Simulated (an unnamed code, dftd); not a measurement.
Species: CHNO, charge 0, singlet. CHNO (isocyanic acid, SMILES N=C=O).
B3LYP-D3(BJ)/def2-TZVP minimum from the unnamed code:
```xyz
4

N     -1.1014     0.2807     0.2471
C      0.0427    -0.0239    -0.0008
O      1.1482    -0.1990    -0.3207
H     -1.7320    -0.2289     0.8408
```
Charge 0, spin multiplicity 1.

Quantity: enthalpy of formation at 298 K (by atomisation, with harmonic B3LYP-D3(BJ) thermal terms and the atoms' measured values of the G2/97 table; no spin-orbit terms), in kJ/mol. UHF or UKS for unpaired electrons; spin-orbit terms are left out. Correlated methods leave the cores frozen. Rows without X2C or -DK are non-relativistic. CBS(X,Y): correlation extrapolated as X^-3, Hartree-Fock from the larger set (Q,5: extrapolated as (X+1)exp(-9√X)). A bracket is a step between two methods taken in the basis named. The functionals are non-relativistic, so their misses hold any scalar relativity. '+ core + X2C': CCSD(T) terms for core correlation (cc-pwCVTZ) and scalar relativity (cc-pVTZ-DK). Where a partner has so few electrons that a lower coupled-cluster level is exact, that level stands in.

| level | program | enthalpy of formation at 298 K (kJ/mol) | difference against the last row |
|---|---|---|---|
| PBE0-D3(BJ)/def2-TZVPD | unnamed code + dftd3 | -141.4 | -22.5 |
| r2SCANh-D4/def2-TZVPD | unnamed code + dftd4 | -104.2 | 14.7 |
| wB97X-V/def2-TZVPD | unnamed code | -127.5 | -8.6 |
| wB97M-V/def2-TZVPD | unnamed code | -131.8 | -12.9 |
| CCSD/CBS(cc-pVTZ,cc-pVQZ) | unnamed code | -49.8 | 69.1 |
| CCSD/CBS(cc-pVQZ,cc-pV5Z) | unnamed code | -49.7 | 69.2 |
| CCSD(T)/cc-pV5Z | unnamed code | -98.1 | 20.8 |
| CCSDTQ/cc-pVDZ | unnamed code | 69.9 | 188.8 |
| CCSD(T)/CBS(cc-pVQZ,cc-pV5Z) + [CCSDTQ - CCSD(T)]/cc-pVDZ + core + X2C | unnamed code | -121.5 | -2.6 |
| CCSD(T)/CBS(cc-pVQZ,cc-pV5Z) + [CCSDT(Q) - CCSD(T)]/cc-pVTZ + [CCSDTQ - CCSDT(Q)]/cc-pVDZ + core + X2C | unnamed code | -118.9 | 0.0 |
